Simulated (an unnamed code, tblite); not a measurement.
Cost and result up the ladder for the cluster KBr2⁻ (3 atoms). Total charge -1; singlet. Geometry: PBE0-D4/def2-TZVPD.

Cartesian coordinates in Å:
```
K 0.002 0.002 0.004
Br 1.988 -2.275 -0.002
Br -1.990 2.273 -0.002
```

The unnamed code on 4 threads of Intel Xeon on a shared host; xTB runs through tblite. Times are rough, summed over both states, and most runs start from the orbitals of an earlier one. PBE0-D4/def2-TZVPD serves as the yardstick here, not as an exact answer. The other state is a doublet.

The xTB rows come from tblite. HOMO above LUMO, or a gap near zero within one spin, warns that the state may not be the lowest or that an electron is smeared out. The structure comes from a short search, and lower isomers may exist.

Raw xTB energies of ions are shifted by several eV.

```json
{"level": "GFN2-xTB", "functions": "22"}
{"level": "GFN1-xTB", "functions": "22"}
{"level": "PBE-D4/def2-TZVPD", "functions": "150", "wall time": "25 s"}
{"level": "r2SCAN-D4/def2-TZVPD", "functions": "150", "wall time": "34 s"}
{"level": "PBE0-D4/def2-TZVPD (with forces)", "functions": "150", "wall time": "51 s"}
```

(1) Estimate what each level gives for the vertical IE (eV).

Results:

(1) 
| level | vertical IE (eV) | difference from PBE0-D4/def2-TZVPD (eV) | remarks |
| --- | --- | --- | --- |
| GFN2-xTB | 8.34 | 3.75 | – |
| GFN1-xTB | 8.19 | 3.59 | – |
| PBE-D4/def2-TZVPD | 4.16 | -0.44 | gap within one spin near zero (doublet) |
| r2SCAN-D4/def2-TZVPD | 4.35 | -0.24 | gap within one spin near zero (doublet) |
| PBE0-D4/def2-TZVPD (with forces) | 4.59 | 0.00 | – |
